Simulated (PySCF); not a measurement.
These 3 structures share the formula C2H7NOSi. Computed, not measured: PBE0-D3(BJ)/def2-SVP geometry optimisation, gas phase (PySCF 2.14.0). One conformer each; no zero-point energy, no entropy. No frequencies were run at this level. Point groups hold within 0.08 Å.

Task: Order them by energy at this level, lowest first, and give relative energies in kcal/mol.
A. `[CH2:1]=[CH:2][O:3][SiH2:4][NH2:5]` with C1–C2–O3–Si4 6°, C2–O3–Si4–N5 -67°, O3–Si4–N5–H 80° and -70°
B. `[CH3:1]/[CH:2]=[N:3]\[SiH2:4][OH:5]` with C2–N3–Si4–O5 -137°, N3–Si4–O5–H -40°
C. `[CH2:1]=[N:2][SiH2:3][O:4][CH3:5]` with C1–N2–Si3–O4 126°, N2–Si3–O4–C5 58°

Result: B (0.0), A (1.2), C (17.2).

As drawn, the lowest has an O–H bond, which the highest lacks. Neighbours under 2.5 kcal/mol apart (C/C=N\[SiH2]O and C=CO[SiH2]N) can change places with a better method, another conformer or zero-point energy.

| SMILES | E (Eh) | E rel (kcal/mol) | dipole (D) | point group | A, B, C (MHz) |
| --- | --- | --- | --- | --- | --- |
| C/C=N\[SiH2]O | -499.32295 | 0.0 | 2.37 | C1 | 11048, 1971, 1831 |
| C=CO[SiH2]N | -499.32111 | 1.2 | 1.60 | C1 | 7297, 2660, 2182 |
| C=N[SiH2]OC | -499.29548 | 17.2 | 0.97 | C1 | 8899, 2333, 2014 |

Task: How do the relative energies change in single points at PBE0/pcSseg-1 (no added dispersion term) on the same geometries?

Result: 
```csv
SMILES,PBE0-D3(BJ)/def2-SVP (kcal/mol),PBE0/pcSseg-1 (kcal/mol),shift
C/C=N\[SiH2]O,0.0,0.0,0.0
C=CO[SiH2]N,1.2,2.2,+1.0
C=N[SiH2]OC,17.2,17.6,+0.4
```

Each column counts from its own lowest isomer. The order is unchanged; the largest shift is 1.0 kcal/mol.

Task: As an exercise, what shares would exp(−E/RT) give at 500 K from these electronic energies alone (no entropy, no degeneracies)?

Result: RT = 0.994 kcal/mol: C/C=N\[SiH2]O 76.2 %, C=CO[SiH2]N 23.8 %, C=N[SiH2]OC under 0.1 %.

Wall times with 12 atoms in the input: PBE0/pcSseg-1 NMR shielding (3 runs), 9.6 to 19 s each; PBE0-D3(BJ)/def2-SVP geometry optimisation (3 runs), 26 s to 1.9 min each. They ran on one thread (processor not recorded). This isn't a like-for-like benchmark.
